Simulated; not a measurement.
All-electron atom: Pu82+ in [Ne] 3s2.

Calculated with a radial shooting solver on a logarithmic mesh with Libxc functionals: non-relativistic Kohn-Sham, LDA (Slater exchange, Perdew-Wang correlation), spin-unpolarised, spherical densities, point nucleus; relativity is left out, which matters for an element this heavy.

Energy parts (eV):
part                      energy
total                 -480847.83
kinetic                480810.54
electron-nucleus      -987814.83
Hartree                 30446.66
exchange-correlation    -4290.20

Orbitals (lengths in bohr, moments of r in powers of bohr):
| orbital | occ. | eigenvalue (eV) | <1/r> | <r^2> | <r^4> |
|---|---|---|---|---|---|
| 1s | 2 | -112978.6 | 93.43 | 0.0003454 | 2.999e-07 |
| 2s | 2 | -25829.89 | 22.50 | 0.005142 | 0.00004363 |
| 2p | 6 | -25366.42 | 22.49 | 0.003759 | 0.00002675 |
| 3s | 2 | -11001.66 | 9.683 | 0.02676 | 0.001030 |

The highest occupied level is 3s at -11001.7 eV. The electron density at the nucleus is 5.997e+05 e/bohr^3. The density falls to 0.001 e/bohr^3 at r = 0.44 bohr.

The run behind this needed 0.04 s (wall time) on one thread (processor not recorded).
